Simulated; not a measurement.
**Worked example: a bond strength in CH2NOSn (SMILES O=C=[N][SnH2])**

CH2NOSn: 6 atoms, total charge 0, spin state doublet. SMILES: `O=C=[N][SnH2]`. The shape was relaxed beforehand at PBE0/def2-SVP.

```
atom    x (Å)    y (Å)    z (Å)
   O   1.6970  -2.1138   1.2060
   C   1.0782  -1.2369   0.7351
   N   0.4807  -0.3060   0.2632
  Sn  -1.1165   0.5600  -0.6665
   H  -0.4221   1.3049  -2.0634
   H  -1.6752   1.7278   0.4794
```

Wanted: the dissociation energy of the C2–O1 bond into doublet CH2NSn and triplet O (shapes relaxed at PBE0/def2-SVP, no zero-point term). 1 Eh = 2625.50 kJ/mol = 27.2114 eV. Totals in Eh; open shells run unrestricted unless said.

```
                               level  program      CH2NOSn  doublet CH2NSn   triplet O
    USVWN5/def2-SVP (core potential)  unnamed  -381.770985     -307.045864  -74.429220
     UBLYP/def2-SVP (core potential)  unnamed  -383.343231     -308.119123  -74.987823
UCAM-B3LYP/def2-SVP (core potential)  unnamed  -383.337592     -308.133565  -74.977323
```

Work out the dissociation energy at each level.


1. USVWN5/def2-SVP (core potential): (-307.045864) + (-74.429220) − (-381.770985) = 0.295901 Eh = 776.9 kJ/mol = 8.05 eV.
2. UBLYP/def2-SVP (core potential): (-308.119123) + (-74.987823) − (-383.343231) = 0.236285 Eh = 620.4 kJ/mol = 6.43 eV.
3. UCAM-B3LYP/def2-SVP (core potential): (-308.133565) + (-74.977323) − (-383.337592) = 0.226704 Eh = 595.2 kJ/mol = 6.17 eV.

The levels span 595 to 777 kJ/mol; no measured value is set beside them. A bond enthalpy at 298 K also holds the loss of zero-point energy and thermal terms.

Cost: 9 timed runs behind this took 0.14 to 5.1 s of wall time each (median 1.5 s), on one thread of Arm Neoverse V1. Launch command of the longest: `dft run job.yaml --threads 1 --pin off --max-ram 3480MiB --events-out events.jsonl --progress --plain --runs-dir runs`. The hosts were shared, so the times are rough. The program was a development build.
